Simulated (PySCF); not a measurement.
Screening by computed properties: pick the candidate that meets the target.

All species are isolated and taken at one optimised geometry, non-relativistic unless stated; the electronic structure was computed with PySCF and density fitting.

Dipoles, sizes and rotational constants follow the conformer. The torsions of the flexible species, by atom-mapped SMILES:
- `[CH3:1][N:2]([GeH3:3])[CH2:4][CH2:5][NH2:6]`: C1–N2–C4–C5 -82°, N2–C4–C5–N6 -63°, H–N6–C5–C4 -78°, H–N6–C5–C4 161°
- `[CH2:1]=[C:2]([NH:3][C:4]([CH3:5])=[O:6])[Se:7][CH3:8]`: C1–C2–N3–C4 159°, C2–N3–C4–C5 -173°, C1–C2–Se7–C8 132°
- `[CH2:1]=[CH:2][CH2:3][P@@H+:4]([CH3:5])[CH2:6][CH2:7][C:8]#[N:9]`: C1–C2–C3–P4 109°, C2–C3–P4–C5 175°, C3–P4–C6–C7 -178°, P4–C6–C7–C8 -46°
- `[CH3:1][CH2:2][C:3]1=[CH:4][CH2:5][C:6]([F:7])=[CH:8]1`: C1–C2–C3–C4 -114°

Question: Wanted: smallest rotational constant below 0.73 GHz (PBE0-D3(BJ)/def2-SVP) and electronic spatial extent ⟨r²⟩ about the centre of nuclear charge above 1300 bohr² (CAM-B3LYP/def2-SVPD), at PBE0-D3(BJ)/def2-SVP geometries. Which candidate meets both?
A. `CC#[N+]C`
B. `C[N]([GeH3])CCN`
C. `C=C(NC(C)=O)[Se]C`
D. `C1(F)CC=C(CC)C=1`
E. `C=CC[P@@H+](C)CCC#N`
F. `O=c1ccscc1`

Answer: E. Computed values:
```
            species  smallest rotational constant  electronic spatial extent ⟨r²⟩ about the centre of nuclear charge
C=CC[P@@H+](C)CCC#N                     0.693 GHz                                                         1749 bohr²
  C=C(NC(C)=O)[Se]C                     0.761 GHz                                                         1508 bohr²
   C1(F)CC=C(CC)C=1                     1.041 GHz                                                         1126 bohr²
    C[N]([GeH3])CCN                     1.254 GHz                                                         1009 bohr²
         O=c1ccscc1                     1.377 GHz                                                          812 bohr²
           CC#[N+]C                     3.572 GHz                                                          363 bohr²
```

Question: Wanted: HOMO–LUMO gap between 9 eV and 11 eV (CAM-B3LYP/def2-SVPD) and lowest singlet excitation above 4.8 eV (TDDFT CAM-B3LYP/def2-SVPD), at PBE0-D3(BJ)/def2-SVP geometries. Which candidate meets both?
A. `CC#[N+]C`
B. `C=C(NC(C)=O)[Se]C`
C. `C[N]([GeH3])CCN`
D. `CCC1=CCC(F)=C1`
E. `C=CC[P@@H+](C)CCC#N`

Answer: E. Computed values:
| species | HOMO–LUMO gap | lowest singlet excitation |
| --- | --- | --- |
| C=C(NC(C)=O)[Se]C | 7.61 eV | 4.48 eV |
| CCC1=CCC(F)=C1 | 8.09 eV | 5.04 eV |
| C[N]([GeH3])CCN | 8.32 eV | 5.57 eV |
| C=CC[P@@H+](C)CCC#N | 9.85 eV | 7.11 eV |
| CC#[N+]C | 12.27 eV | 7.55 eV |

Wall time of the runs with 10 to 22 atoms in the input: PBE0-D3(BJ)/def2-SVP geometry optimisation (6 runs), 11 s to 5.1 min each; TDDFT CAM-B3LYP/def2-SVPD (6 runs), 27 s to 9.6 min each. They ran on one thread of various Arm Neoverse processors (where recorded). Each time covers all that its run computed. Some hosts were shared with other jobs, which can slow a run.
